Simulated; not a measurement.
Gas-phase electronic energies from the program, PBE0-D4/def2-TZVP geometries. CCSD(T)/CBS is the MP2 limit (def2-TZVPP, def2-QZVPP) plus CCSD(T) − MP2 in def2-TZVPP, frozen cores. Functionals use def2-TZVPP. B3LYP here is the variant with VWN-RPA as its local correlation; programs differ in this. One conformer a species, not always the lowest.

Reaction (formal exchange of groups at a B–Si bond): `CB[SiH]1C[SiH2]1` + `CSC` → `CBCSC` + `C1[SiH2][SiH2]1`

Q: Is it downhill or uphill in electronic energy at CCSD(T)/CBS, and by how much? (Estimate.)

A: the program gave: Uphill: ΔE = +0.28 eV.

Q: What do these levels give: PBE0-D4, B3LYP-D4, ωB97M-V, PBE, PBE0, B3LYP, MP2/def2-TZVPP, CCSD(T)/def2-TZVPP, MP2/def2-QZVPP, SCS-MP2/def2-QZVPP, HF/CBS(def2), CCSD/CBS(def2)? (Best estimate.)

A: Computed: PBE0-D4 0.37, B3LYP-D4 0.22, ωB97M-V 0.23, PBE 0.47, PBE0 0.34, B3LYP 0.17, MP2/def2-TZVPP 0.35, CCSD(T)/def2-TZVPP 0.28, MP2/def2-QZVPP 0.34, SCS-MP2/def2-QZVPP 0.22, HF/CBS(def2) -0.38, CCSD/CBS(def2) 0.16 eV.

Largest T1 diagnostic among the species: 0.013.

In def2-TZVPP, CCSD(T) changes the Hartree–Fock value by +0.66 eV (the triples alone add +0.12 eV) and MP2 changes it by +0.73 eV. From PBE to PBE0 (25 % exact exchange), in def2-TZVPP and without D4, ΔE moves by −0.12 eV. The D4 term adds +0.05 eV with B3LYP and +0.03 eV with PBE0; it sums over pairs of atoms, weighted by their polarisabilities, and B3LYP, whose exchange is more repulsive, gets the larger term.

Wall-clock times of runs on species here (9 to 14 atoms): PBE0-D4/def2-TZVPP single point (4 runs), 2 to 4.4 s each; B3LYP-D4/def2-TZVPP single point (4 runs), 2.7 to 8 s each; PBE0-D4/def2-TZVP relaxation (4 runs), 11 to 55 s each; CCSD(T)/def2-TZVPP single point (4 runs), 27 s to 14 min each. They ran on 2 to 4 threads of AMD EPYC 7B13 or Arm Neoverse V1 (where recorded). Some hosts were shared, so the times are rough. The program was a development build.
